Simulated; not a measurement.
A barrier at the coupled-cluster level

Start structure (C3H13FOSi, singlet), relaxed at PBE0-D4/def2-TZVP:

```xyz
19
angstrom
Si -0.7055 -0.1730 -1.1056
C 0.8605 0.8732 -1.0924
C -2.1034 0.7964 -0.3322
C -0.4170 -1.7766 -0.1902
H -1.0339 -0.4728 -2.5327
H 1.4969 0.0017 2.2632
O 0.6204 0.3853 2.3805
H 2.4725 0.0630 0.2064
F 2.9451 -0.3615 0.8864
H 1.0462 1.2265 -0.0713
H 0.7639 1.7603 -1.7223
H 1.7126 0.3052 -1.4865
H -2.2807 1.7363 -0.8607
H -1.8565 1.0271 0.7076
H -3.0343 0.2241 -0.3432
H -1.3014 -2.4168 -0.2430
H -0.2070 -1.5719 0.8628
H 0.4238 -2.3352 -0.6097
H 0.5978 0.7088 3.2830
```

The step: C₃H₁₀Si (C[SiH](C)C) + H₂O + HF → C₂H₇FSi (C[SiH](C)F) + CH₄ + H₂O; bonds formed: Si1–F9, C2–H8; bonds broken: Si1–C2, H8–F9. Computed with an electronic-structure code (basis: def2-TZVPP and def2-QZVPP); correlated methods freeze the cores. Extrapolation: Hartree–Fock as exp(−7.88 √X), correlation as X^−2.97. Energies below are by CCSD(T) at an estimated basis limit (MP2 extrapolated from triple and quadruple zeta, plus CCSD(T) − MP2 in triple zeta).

(1) What are the electronic barrier and the energy of the step, from the start structure to the end structure? (To be estimated.)

T1 diagnostic: at most 0.011.

## Answers

(1) The calculation gives: Barrier 1.617 eV; step energy -1.464 eV (downhill); reverse barrier, their difference, 3.081 eV. Barrier and step energy count from the start structure, the reverse barrier from the end structure.

The saddle point: One imaginary mode of 722i cm⁻¹.
```csv
pair,start (Å),saddle (Å),end (Å)
Si1–F9,4.16,2.14,1.62
C2–H8,2.22,1.27,1.09
Si1–C2,1.88,2.14,4.38
H8–F9,0.93,1.28,2.76
```

Zero-point energy (harmonic, PBE0-D4): ZPE is 4.199 eV at the start and 4.159 eV at the saddle, so the barrier goes from 1.617 to 1.576 eV.

For scale, one of the runs: CCSD(T)/def2-TZVPP, 379 basis functions, launched by `dft run in.yaml --threads 4 --pin off --events-out ev --progress --plain --max-ram 46080MiB --backend cuda --devices 0, --max-vram 37GiB`. The run took 18 s on 4 CPU threads of an AMD EPYC 7R13 and a share of one NVIDIA H100 (shared host), with 0.92 GiB of host memory at its peak.
